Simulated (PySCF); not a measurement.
An unknown shows these calculated signals:

1H NMR (600 MHz, computed): δ 6.03 (d, 1H), 5.12 (s, 2H), 3.40 (d, 1H), 2.00 (br s, 1H).

13C{1H} NMR (computed): δ 141.3 (C), 119.0 (C), 115.9 (CH), 101.9 (CH), 81.2 (C).

[PySCF: GFN2-xTB structure; σ from GIAO-PBE0/pcSseg-1; relativity neglected; a single conformation; isolated molecule; rapidly exchanging positions averaged]

Scale: 1H and 13C vs TMS (reference shieldings calculated alike).

Question: Which of these does the molecule contain: a non-aromatic C=C double bond, a nitrile, an amide, an OH group, an S-methyl group, a CF3 group?

Answer: 
- A non-aromatic C=C double bond: yes.
- A nitrile: yes (δC 119.0).
- An amide: no.
- An OH group: yes (δH 2.00 (br s)).
- An S-methyl group: no.
- A CF3 group: no.

The data belong to `InChI=1S/C5H5NO2Si/c1-2-3-5(4-6)8-9-7/h1,3,7H,9H2/b5-3+`; they needn't prove each group on their own.

Carbon signals by region: 4 in the sp2 and nitrile region (100–160 ppm), 1 at 50–100 ppm.

OH/NH shifts are gas-phase values; hydrogen bonding in solution moves them, usually downfield. Shifts are as computed. Against solution values, carbons near 30 ppm lie about +3 ppm off and those near 130 ppm about +5 ppm. Of 1211 compounds with measured shifts, 218 miss one by over three times the rms of a fit or turn the order of signals round; such compounds aren't used in these exercises. Multiplicities follow the n + 1 count of equivalent neighbours, as no J values were calculated; m marks all less simple cases, F and P coupling included.

Cost: the PBE0/pcSseg-1 NMR shielding run behind this (14 atoms in its input) took 26 s of wall time on one thread of Arm Neoverse V2, with a peak memory of 0.82 GiB. The host was shared with other jobs.
